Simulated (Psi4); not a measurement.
C₂H₆ClGa, singlet, at a GFN2-xTB geometry (such geometries of metal compounds can be far from the true shape), with bond 10-1 at 1.25 times its length.

Here is a job for Psi4.
```
memory 2 GB

molecule {
0 1
Ga   -0.23882611    0.10083400   -0.14092768
C    -1.80146295   -1.21572828   -0.23393842
H    -1.48974737   -2.11234972   -0.77670352
H    -2.67761150   -0.79304802   -0.72665403
H    -2.07741138   -1.52198383    0.77883123
C    -0.06504875    2.00184560   -0.87573406
H     0.73235088    2.03166984   -1.62340480
H     0.21697965    2.67872738   -0.06457972
H    -0.98796556    2.36112255   -1.33204575
Cl    1.88956572   -0.79628911    1.12136054
}

set {
  basis sto-3g
  stability_analysis check
  scf_type pk
}

energy('scf')
print_variables()
```

**Question.** What nuclear repulsion energy does Psi4 with HF/STO-3G give?

**Answer.** 309.3135 Eh

**Question.** Give the number of basis functions at the level HF/STO-3G.

**Answer.** 43

**Question.** What dipole moment does HF/STO-3G give?

**Answer.** 4.84 D

**Question.** Estimate the total energy that HF/STO-3G returns for this input.

**Answer.** -2433.782607 Ha
